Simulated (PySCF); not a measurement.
CH7BO2Si (SMILES C[SiH2]B(O)O), singlet, at the geometry of the source list; HF/6-31G, IEF-PCM(water) (PySCF).

A correct input:

The PySCF input:
```python
from pyscf import gto, scf, solvent

mol = gto.M(
    atom='''
Si    0.384600    0.000500   -0.842800
C     1.837500   -0.252200    0.370300
B    -1.328500    0.298300    0.099600
O    -1.618600    1.550000    0.512000
O    -2.273000   -0.653400    0.372700
H     0.353800   -1.218700   -1.689100
H     0.785800    1.082400   -1.757400
H     2.024100    0.654800    0.938700
H     2.751800   -0.506300   -0.154800
H     1.635100   -1.046600    1.082700
H    -2.465000    1.642800    0.957100
H    -2.087600   -1.551700    0.110900
''',
    basis='6-31g',
    charge=0,
    spin=0,
    verbose=4,
)

mf = scf.RHF(mol)
mf = mf.PCM()
mf.with_solvent.method = 'IEF-PCM'
mf.with_solvent.eps = 78.3553
mf.kernel()
```

It converges to -505.25311 Eh.

Edit:
```diff
 mf = scf.RHF(mol)
-mf = mf.PCM()
-mf.with_solvent.method = 'IEF-PCM'
-mf.with_solvent.eps = 78.3553
+mf.PCM()
 mf.kernel()
```

Problem. Predict the outcome of the edited job.

Solution. mf.PCM() returns a new object, which wasn't kept. The run ends without an error, but with the wrong result: -505.23839 Eh against -505.25311 Eh for the correct input (9.23 kcal/mol).

Edit:
```diff
 mf.with_solvent.method = 'IEF-PCM'
-mf.with_solvent.eps = 78.3553
+mf.with_solvent.eps = 'water'
 mf.kernel()
```

Problem. Predict the outcome of the edited job.

Solution. Eps was given the solvent's name. The program stops before any SCF cycle: `TypeError: unsupported operand type(s) for -: 'str' and 'float'`.
